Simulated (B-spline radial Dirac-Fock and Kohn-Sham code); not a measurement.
Binding energies of Am

System: neutral americium in the configuration 1s2 2s2 2p6 3s2 3p6 3d10 4s2 4p6 4d10 4f14 5s2 5p6 5d10 5f7 6s2 6p6 6d1 7s1 (not the ground configuration); nuclear rms radius 5.9048 fm (A = 243).

Method: ΔSCF Dirac-Fock with Breit, self-energy and vacuum polarisation, finite nucleus, configuration average. Computed with a radial B-spline solver. Correlation energy is missing from these numbers. Energies are counted from the vacuum level. Subshells whose hole state is unreliable or did not converge are left out.

All terms are in eV, carry their sign (relaxation lowers the binding energy) and add up to the binding energy; ⟨r⟩ is the mean radius of the orbital in the initial state.

```tsv
subshell	−ε (Koopmans)	relaxation	Breit	QED	binding energy	⟨r⟩ (bohr)
K (1s)	125907.4	-111.03	-537.06	-287.47	124971.8	0.013
L1 (2s)	23999.4	-68.00	-67.75	-48.58	23815.1	0.054
L2 (2p1/2)	23143.2	-74.04	-112.20	-4.56	22952.4	0.043
L3 (2p3/2)	18643.9	-67.33	-58.36	-6.52	18511.7	0.054
M1 (3s)	6207.4	-40.37	-13.58	-11.42	6142.0	0.140
M2 (3p1/2)	5817.7	-42.05	-22.89	-1.42	5751.3	0.131
M3 (3p3/2)	4762.0	-38.32	-11.09	-1.78	4710.8	0.150
M4 (3d3/2)	4152.4	-42.16	-9.95	0.77	4101.1	0.130
M5 (3d5/2)	3943.7	-40.96	-6.57	0.26	3896.4	0.135
N1 (4s)	1656.9	-20.89	-3.17	-3.07	1629.8	0.304
N2 (4p1/2)	1478.2	-21.09	-5.46	-0.32	1451.4	0.302
N3 (4p3/2)	1195.1	-19.11	-2.26	-0.42	1173.3	0.337
N4 (4d3/2)	911.0	-19.46	-1.70	0.23	890.0	0.333
N5 (4d5/2)	859.1	-18.89	-0.88	0.10	839.4	0.344
N6 (4f5/2)	484.4	-19.86	-0.07	0.21	464.7	0.331
N7 (4f7/2)	470.7	-19.55	0.30	0.16	451.6	0.336
O1 (5s)	386.6	-10.35	-0.72	-0.77	374.8	0.631
O2 (5p1/2)	313.2	-9.98	-1.21	-0.06	302.0	0.654
O3 (5p3/2)	244.1	-8.85	-0.41	-0.08	234.8	0.730
O4 (5d3/2)	133.5	-7.89	-0.21	0.06	125.5	0.813
O5 (5d5/2)	122.9	-7.53	-0.05	0.04	115.4	0.840
O6,7 (5f)	7.88	-4.36	0.09	0.03	3.64	1.351
P2 (6p1/2)	37.24	-3.06	-0.19	-0.01	33.98	1.572
P3 (6p3/2)	25.55	-2.36	-0.05	-0.01	23.14	1.832
P4,5 (6d)	3.02	-0.28	0.00	0.01	2.74	4.190
Q1 (7s)	5.32	-0.31	-0.01	-0.01	4.99	4.445
```

For the deepest level, K (1s), the Breit terms make up -0.430 % of the binding energy, QED -0.230 % and orbital relaxation -0.089 %.
